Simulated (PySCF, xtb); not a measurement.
Ga(Me)3(NH3) (C3H12GaN), SMILES N.[CH3][Ga]([CH3])[CH3] (of its parts, which are bonded in the computed structure), neutral, multiplicity 1.

Harmonic wavenumbers (cm⁻¹) from GFN2-xTB (xtb) at its own minimum, in rising order: 54, 90, 93, 96, 106, 106, 126, 126, 133, 251, 352, 353, 456, 518, 518, 545, 584, 584, 639, 653, 653, 1186, 1306, 1307, 1312, 1467, 1467, 1475, 1480, 1484, 1484, 1499, 1499, 2919, 2924, 2925, 2925, 2928, 2929, 2943, 2947, 2947, 3379, 3405, 3405.

### Question
What does B3LYP-D3(BJ)/def2-SVP run with PySCF give at its own minimum? (An estimate is asked for; the answer gives what the named calculation found.)

### Answer
71, 94, 98, 98, 124, 124, 145, 145, 154, 297, 506, 510, 510, 550, 550, 626, 678, 678, 731, 749, 749, 1161, 1214, 1214, 1219, 1434, 1434, 1437, 1444, 1444, 1445, 1624, 1624, 3007, 3007, 3009, 3091, 3092, 3092, 3094, 3094, 3095, 3464, 3588, 3588. Paired by order, the mean absolute difference is 79 cm⁻¹ and the zero-point energies are 86.6 and 90.2 kcal/mol.
